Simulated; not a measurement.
Reaction (redistribution): `C=C[O][GaH2]` + `B[CH2][AlH2]` → `B[CH2][GaH2]` + `C=C[O][AlH2]`

Isolated molecules relaxed with PBE0-D4/def2-TZVP; ΔE leaves out vibrations. CBS: MP2 limit from def2 TZ/QZ plus the TZ coupled-cluster correction, frozen cores. DFT in def2-TZVPP. HSE06 is defined as in plane-wave codes. For Ga outer-core shells are correlated without core-valence functions, which leaves a few kJ/mol of doubt a bond. Scalar relativity is left out up to krypton. Each species was taken in one conformer, which may not be the lowest.

`C=C[O][GaH2]`:

Cartesian coordinates in Å:
```
C -1.433 -0.188 0.455
C -0.615 -0.819 -0.382
O 0.726 -0.776 -0.377
Ga 1.719 0.702 -0.102
H -1.064 0.449 1.252
H -2.503 -0.311 0.358
H -1.014 -1.475 -1.156
H 3.223 0.356 0.081
H 0.962 2.062 -0.127
```

`B[CH2][AlH2]`:

Cartesian coordinates in Å:
```
B 0.648 1.226 -0.175
C -0.643 0.486 0.081
Al -0.088 -1.419 0.092
H 1.365 1.541 0.734
H 1.027 1.429 -1.296
H -1.385 0.496 -0.723
H -1.085 0.595 1.076
H 0.303 -2.104 1.466
H -0.141 -2.250 -1.255
```

`B[CH2][GaH2]`:

Z-matrix (Å, degrees):
```
C
Ga 1 2.011
B 1 1.513 2 101.7
H 1 1.090 2 104.3 3 123.1
H 1 1.095 2 100.6 3 -119.7
H 2 1.567 1 119.2 3 77.0
H 2 1.567 1 118.2 3 -107.0
H 3 1.200 1 120.8 2 91.1
H 3 1.200 1 120.6 2 -83.7
```

`C=C[O][AlH2]`:

```xyz
9

C     0.160   -1.015   -1.644
C     0.377   -0.188   -0.631
O    -0.481   -0.031    0.393
Al   -0.489    0.916    1.804
H     0.891   -1.096   -2.437
H    -0.739   -1.617   -1.697
H     1.285    0.415   -0.584
H    -1.754    0.752    2.725
H     0.749    1.864    2.071
```

```tsv
level	ΔE (kcal/mol)	difference from CCSD(T)/CBS
revPBE-D4	-11.1	2.4
BLYP-D4	-12.3	1.2
r2SCAN-D4	-12.1	1.4
r2SCAN0-D4	-12.9	0.6
HSE06-D4	-12.3	1.2
r2SCAN	-12.1	1.4
PBE0	-12.5	1.0
r2SCANh	-12.5	1.0
HSE06	-12.5	1.0
LC-ωPBE	-12.6	0.9
RPA@PBE/def2-TZVPP	-12.7	0.8
HF/def2-SVP	-13.5	0.0
MP2/def2-SVP	-11.9	1.6
CCSD/def2-TZVPP	-13.6	-0.1
MP2/def2-QZVPP	-13.7	-0.2
MP2/CBS(def2)	-14.0	-0.5
CCSD(T)/CBS	-13.5	0
```

Largest T1 diagnostic among the species: 0.015.

In def2-TZVPP, CCSD(T) changes the Hartree–Fock value by +1.7 kcal/mol (the triples alone add +0.6 kcal/mol) and MP2 changes it by +1.2 kcal/mol. From BLYP to BHLYP (50 % exact exchange), in def2-TZVPP and without D4, ΔE moves by −1.5 kcal/mol. At CCSD(T), def2-SVP lies +2.0 kcal/mol from the extrapolated value and def2-TZVPP +0.5 kcal/mol.

CCSD(T)/CBS has its own doubt, a few kJ/mol and more with outer-core shells, so smaller differences from it don't rank the levels.

Wall times of runs on species here (9 atoms): revPBE-D4/def2-TZVPP single point (4 runs), 1.5 to 2.3 s each; PBE-D4/def2-TZVPP single point (4 runs), 1.9 to 2.8 s each; PBE0-D4/def2-TZVPP single point (4 runs), 1.9 to 3.2 s each; r2SCAN-D4/def2-TZVPP single point (4 runs), 3.6 to 6 s each; PBE0-D4/def2-TZVP relaxation (4 runs), 14 to 46 s each; PBE0-D4/def2-TZVP vibrational analysis (4 runs), 62 s to 2.3 min each. They ran on 2 threads of Arm Neoverse V1 or Arm Neoverse V2. The hosts were shared with other jobs. The program was a development build.
